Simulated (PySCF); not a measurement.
HO, charge +1, triplet, geometry from GFN2-xTB (a state made from the parent by changing its charge; the spin is typed, not shown lowest). Base run: PBE/def2-SVP (PySCF).

PySCF was given this input:
```python
from pyscf import gto, scf, dft, solvent

mol = gto.Mole()
mol.atom = '''
    O    -0.00000000   -0.00000000   -0.11663637
    H     0.00000000    0.00000000    0.93309097
'''
mol.basis = 'def2-svp'
mol.charge = 1
mol.spin = 2
mol.verbose = 3
mol.build()

mf = dft.UKS(mol)
mf.xc = 'pbe'
mf.kernel()
mf.analyze()
```

Variants of this job, named by their change:

```tsv
change	ΔE vs base (kcal/mol)
base	0.000
model = IEF-PCM; solvent = dichloromethane	-82.4
model = IEF-PCM; solvent = 2-propanol	-88.1
model = IEF-PCM; solvent = dimethylsulfoxide; vdw_scale = 1.4	-78.3
model = IEF-PCM; solvent = dimethylsulfoxide; vdw_scale = 1.0	-109.3
model = IEF-PCM; solvent = dimethylsulfoxide; vdw_scale = 1.1	-99.2
model = COSMO; solvent = dimethylsulfoxide	-90.1
model = IEF-PCM; solvent = tetrahydrofuran	-80.3
model = IEF-PCM; solvent = dimethylsulfoxide	-91.0
model = C-PCM; solvent = dimethylsulfoxide	-91.0
model = IEF-PCM; solvent = dimethylsulfoxide; r_probe = 0.5	-70.3
model = IEF-PCM; solvent = dimethylsulfoxide; lebedev_order = 11	-90.6
```

The base is the gas phase, so ΔE is the electrostatic part of solvation at a fixed geometry, without cavity and dispersion terms.

Open shells are given as the SCF converged; they aren't shown to be the lowest states, and a large step between rows can be another state.
